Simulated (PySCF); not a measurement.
Start geometry of `C=C(C)[SiH2][C@H]([SiH3])[SiH2]Cl` from GFN2-xTB (Å):
```
atom  x, y, z in Å
C1     2.220   -1.020    0.978
C2     1.852   -0.039    0.165
C3     2.556    1.283    0.182
Si4    0.420   -0.248   -1.054
C5    -1.201   -0.541   -0.089
Si6   -2.660   -0.918   -1.259
Si7   -1.550    0.863    1.136
Cl8   -3.206    0.450    2.218
H9     3.030   -0.912    1.685
H10    1.731   -1.980    0.970
H11    3.315    1.319    0.962
H12    3.035    1.459   -0.781
H13    1.842    2.089    0.345
H14    0.304    0.971   -1.865
H15    0.687   -1.395   -1.933
H16   -1.043   -1.447    0.505
H17   -2.955    0.269   -2.065
H18   -2.286   -2.023   -2.146
H19   -3.845   -1.308   -0.495
H20   -1.794    2.126    0.440
H21   -0.461    1.022    2.101
```

Question: What comes out of this run: PBE0-D3(BJ)/def2-SVP geometry optimisation, gas phase (PySCF 2.14.0)?

Answer: 
```
atom  x, y, z in Å
C1     0.6798   -0.4549    4.4151
C2    -0.0584    0.5112    3.8490
C3     0.2395    1.9686    4.0612
Si4   -1.5145    0.0061    2.7675
C5    -3.1586    0.0012    3.7110
Si6   -4.5989   -0.2352    2.5052
Si7   -3.3949    1.4983    4.7935
Cl8   -5.3458    1.5435    5.5110
H9     1.5269   -0.2205    5.0722
H10    0.4769   -1.5175    4.2454
H11    1.1048    2.1141    4.7260
H12    0.4518    2.4709    3.1030
H13   -0.6161    2.5057    4.5043
H14   -1.6436    0.9572    1.6173
H15   -1.2799   -1.3741    2.2458
H16   -3.1320   -0.8784    4.3811
H17   -4.9881    1.0867    1.9274
H18   -4.1705   -1.1284    1.3830
H19   -5.7753   -0.8519    3.1828
H20   -3.1829    2.7525    4.0154
H21   -2.4935    1.4758    5.9788
```

The energy falls by 19.1 kJ/mol over 19 energy and gradient evaluations, the largest force component goes from 0.0193 to 1.0e-04 Eh/bohr, and the atoms move by 0.483 Å rms after alignment. The bond that changes most is Si7–Cl8 (chlorine-bound silicon to silicon-bound chlorine), which lengthens by 0.058 Å. Bonds longer at the end by more than 0.005 Å: 15 of 20; shorter: 4. Among the angles that change most is C1–C2–Si4, from 121.6° to 118.4°. Among the dihedrals that turn most is C3–C2–Si4–H15, from 123° to 156°. Rotational constants go from 1276, 582.5, 451.6 to 1392, 572.8, 446.4 MHz. The orientation of the end geometry is arbitrary; only internal coordinates are fixed.

The run used 193 basis functions and 127 SCF cycles in all. The run took about 9 min of CPU time (one thread, shared machine).

Whether it is a minimum is left open (no frequencies). The numbers are those of one conformer.
